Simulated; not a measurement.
Cost and result for the atomization energy of C₃H₆ClNSi, SMILES `C=C/C(Cl)=N/[SiH3]` (12 atoms, 11 bonds).

Z-matrix (Å, degrees):
```
Si
N 1 1.742
H 1 1.481 2 107.2
H 1 1.486 2 110.2 3 119.2
H 1 1.486 2 110.2 3 -119.2
C 2 1.244 1 128.8 3 179.8
C 6 1.462 2 123.6 1 -180.0
Cl 6 1.796 2 121.9 1 0.0
C 7 1.327 6 126.3 2 179.9
H 7 1.085 6 112.3 2 -0.0
H 9 1.083 7 120.5 6 180.0
H 9 1.083 7 121.7 6 0.0
```

Charge 0, multiplicity 1. All single points use the PBE0-D4/def2-TZVP geometry. It is one conformer, not always the lowest. Program: an electronic-structure code. All runs use 4 threads of an Arm Neoverse V1 on a shared host. Times are those of one run each, without the atoms' runs, and a repeat can differ threefold. Electronic energies, without spin–orbit coupling; frozen cores. CCSD(T)/CBS adds CCSD(T) − MP2 in def2-TZVPP to the MP2 limit, and its time is that of the two runs behind it. T1 = 0.013; the RHF reference is unstable towards UHF. B3LYP takes the VWN-RPA correlation (the form of Gaussian; ORCA's B3LYP/G).

CCSD(T)/CBS is a level of theory with its own doubt, some kJ/mol a heavy atom from the limit and from the frozen cores, so smaller differences don't rank the functionals.

```tsv
level	functions	wall time	atomization (kJ/mol)	difference from CCSD(T)/CBS	per bond
revPBE-D4/def2-TZVPP	292	2.9 s	4608.3	32.0	2.9
PBE-D4/def2-TZVPP (with forces)	292	3.5 s	4719.8	143.5	13.0
PBE0-D4/def2-TZVPP	292	4.7 s	4614.9	38.6	3.5
BHLYP-D4/def2-TZVPP	292	5 s	4446.3	-130.0	-11.8
r2SCAN-D4/def2-TZVPP (with forces)	292	7 s	4604.3	28.0	2.5
B3LYP-D4/def2-TZVPP (with forces)	292	7.5 s	4600.3	24.0	2.2
r2SCANh-D4/def2-TZVPP	292	8 s	4568.6	-7.7	-0.7
B2PLYP/def2-TZVPP	292	8.5 s	4541.9	-34.4	-3.1
PBE-QIDH/def2-TZVPP	292	10 s	4558.7	-17.6	-1.6
CCSD(T)/def2-SVP	122	10 s	4324.4	-251.9	-22.9
MP2/def2-QZVPP	548	39 s	4614.8	38.5	3.5
CCSD(T)/def2-TZVPP	292	6 min	4447.6	-128.7	-11.7
CCSD(T)/CBS(def2)	–	6.7 min	4576.3	0.0	0.0
```

In def2-TZVPP, CCSD(T) changes the Hartree–Fock value by +1178.1 kJ/mol (the triples alone add +88.8 kJ/mol) and MP2 changes it by +1269.0 kJ/mol; breaking electron pairs costs correlation energy, which Hartree–Fock lacks. From PBE to PBE0 (25 % exact exchange), in def2-TZVPP and without D4, the atomization energy moves by −100.2 kJ/mol: exact exchange takes away binding that semilocal exchange gives to molecules. Leaving LDA and LC-ωPBE aside and taking each functional with its dispersion term where it has one, the values spread over 273.5 kJ/mol, from BHLYP-D4 to PBE-D4. LDA lies +594.7 kJ/mol from PBE without D4, its usual overbinding.
